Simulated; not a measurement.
A set of 12 reactions (ligand exchange), with CCSD(T)/CBS values in kJ/mol:

| reaction | ΔE |
| --- | --- |
| `OC#C[O][GaH2]` + `B[AsH]N` → `B[As](N)[GaH2]` + `OC#CO` | -8.4 |
| `B[SiH]([SiH3])[SiH3]` + NH₃ → `N[SiH]([SiH3])[SiH3]` + BH₃ | -32.0 |
| `[SiH3][B](Cl)[GaH2]` + `NB1CS1` → `[GaH2][NH]B1CS1` + `[SiH3]BCl` | -66.2 |
| `C[Si](O)(Cl)Cl` + NH₃ → `C[Si](N)(Cl)Cl` + H₂O | 44.6 |
| `BN(B)[SiH2]F` + `OB(S)Cl` → `BSB(O)Cl` + `BN[SiH2]F` | 13.7 |
| `F[SiH2]O[SiH2]Cl` + `F[Si](F)(S)Cl` → `F[Si](F)(Cl)S[SiH2]Cl` + `O[SiH2]F` | 54.3 |
| `B[SiH]([SiH3])[SiH3]` + `C[CH2][InH][OH]` → `C[CH2][InH][O][SiH3]` + `B[SiH2][SiH3]` | -98.8 |
| `CCB(N)F` + NH₃ → `NB(N)F` + `CC` | -86.5 |
| `N[SiH2]C[SiH3]` + `[AlH2][SH]` → `N[SiH2][S][AlH2]` + `C[SiH3]` | -68.8 |
| `N[CH](N)[GaH][Cl]` + `BS` → `B[S][GaH][Cl]` + `NCN` | -91.6 |
| `N[SiH2]S[SiH](N)F` + `N[SiH](N)Cl` → `N[SiH2]N[SiH](N)Cl` + `N[SiH](F)S` | -0.3 |
| `[SiH3]N[SiH2][GaH2]` + HCl → `[SiH3]N[SiH2]Cl` + `[GaH3]` | -85.3 |

Computed with an electronic-structure code on PBE0-D4/def2-TZVP structures; ΔE is electronic, products minus reactants. CBS: MP2 limit from def2 TZ/QZ plus the TZ coupled-cluster correction, frozen cores. This one scheme is used for every species. Functionals use def2-TZVPP. B3LYP here is the variant with VWN-RPA as its local correlation; programs differ in this. def2 core potentials past Kr. For As, Ga, In outer-core shells are correlated without core-valence functions, which leaves a few kJ/mol of doubt a bond. Scalar relativity is left out up to krypton. One conformer a species, not always the lowest. Close contacts that the SMILES don't draw, and that count in the energies: Ga···N 2.12 Å in `N[CH](N)[GaH][Cl]`.

Question: Give the mean, mean absolute and largest difference (level minus CCSD(T)/CBS, kJ/mol) for: r2SCAN-D4, PBE0-D4, B3LYP-D4, B2PLYP, r2SCAN, B3LYP, SCS-MP2/def2-TZVPP, CCSD/def2-TZVPP, CCSD(T)/def2-TZVPP, HF/def2-QZVPP, MP2/def2-QZVPP, SCS-MP2/def2-QZVPP, HF/CBS(def2), CCSD/CBS(def2). (An estimate is asked.)

Answer: The calculation gave: 
| level | mean | mean absolute | largest |
| --- | --- | --- | --- |
| r2SCAN-D4 | 1.2 | 4.4 | 7.9 |
| PBE0-D4 | 1.8 | 7.3 | 17.9 |
| B3LYP-D4 | -0.4 | 2.4 | -5.4 |
| B2PLYP | -1.3 | 4.9 | -10.8 |
| r2SCAN | 1.2 | 4.5 | 7.9 |
| B3LYP | -0.3 | 5.6 | -11.0 |
| SCS-MP2/def2-TZVPP | -2.4 | 6.5 | -11.9 |
| CCSD/def2-TZVPP | 0.4 | 4.5 | 9.1 |
| CCSD(T)/def2-TZVPP | 0.8 | 2.3 | 4.4 |
| HF/def2-QZVPP | -6.4 | 21.4 | -42.4 |
| MP2/def2-QZVPP | -3.1 | 3.4 | -8.6 |
| SCS-MP2/def2-QZVPP | -3.0 | 6.3 | -13.8 |
| HF/CBS(def2) | -6.4 | 21.6 | -42.6 |
| CCSD/CBS(def2) | -0.4 | 2.8 | 5.0 |

The largest T1 diagnostic in the set is 0.016, for `B[As](N)[GaH2]` (customary mark 0.02).

CCSD(T)/CBS is a level of theory with its own doubt, and the functionals carry their triple-zeta basis error, so these figures describe this set and don't rank the functionals.

Wall times of runs on species here (2 to 14 atoms): PBE0-D4/def2-TZVPP single point (45 runs), 0.2 to 8 s each on 2 to 4 threads, plus one NVIDIA H100 GPU for 4 of the runs; B3LYP-D4/def2-TZVPP single point (45 runs), 0.25 to 10 s each on 2 to 4 threads, plus one NVIDIA H100 GPU for 4 of the runs; PBE0-D4/def2-TZVP relaxation (45 runs), 0.65 s to 3.4 min each on 2 to 4 threads, plus one NVIDIA H100 GPU for 5 of the runs; PBE0-D4/def2-TZVP vibrational analysis (42 runs), 0.8 s to 4 min each on 2 to 4 threads, plus one NVIDIA H100 GPU for 2 of the runs. They ran on various AMD EPYC, Arm Neoverse and Intel Xeon processors (where recorded). Some hosts and some GPUs were shared, so the times are rough. The program was a development build.
